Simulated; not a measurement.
Computed with an electronic-structure code on PBE0-D4/def2-TZVP structures; ΔE is electronic, products minus reactants. CCSD(T)/CBS is the MP2 limit (def2-TZVPP, def2-QZVPP) plus CCSD(T) − MP2 in def2-TZVPP, frozen cores. Functionals use def2-TZVPP. B3LYP here is the variant with VWN-RPA as its local correlation; programs differ in this. Each species was taken in one conformer, which may not be the lowest.

`C=C[Si](F)(F)[SiH3]` + `BN[SiH3]` → `BN([SiH3])[SiH3]` + `C=C[SiH](F)F`  (cleavage of the Si–Si bond)

```csv
level,ΔE (kJ/mol)
B3LYP-D4,-43.4
PBE0,-32.0
MP2/def2-TZVPP,-60.7
MP2/CBS(def2),-60.5
```

Task: What does CCSD(T)/CBS give? (An estimate is asked.)

Result: the program gave: -51.4 kJ/mol. The listed levels differ from it by 8.0, 19.4, -9.3, -9.1 kJ/mol.

Largest T1 diagnostic among the species: 0.013.

The D4 term adds −3.9 kJ/mol with B3LYP and −1.8 kJ/mol with PBE0; it sums over pairs of atoms, weighted by their polarisabilities, and B3LYP, whose exchange is more repulsive, gets the larger term. From PBE to PBE0 (25 % exact exchange), in def2-TZVPP and without D4, ΔE moves by −8.8 kJ/mol.

CCSD(T)/CBS has its own doubt, a few kJ/mol and more with outer-core shells, so smaller differences from it don't rank the levels.

Wall-clock times of runs on species here: PBE0-D4/def2-TZVP vibrational analysis (3 runs), 32 s to 3.5 min each. They ran on 2 to 4 threads of Arm Neoverse N1 or Arm Neoverse V2 (where recorded). Some shared hosts; development build.
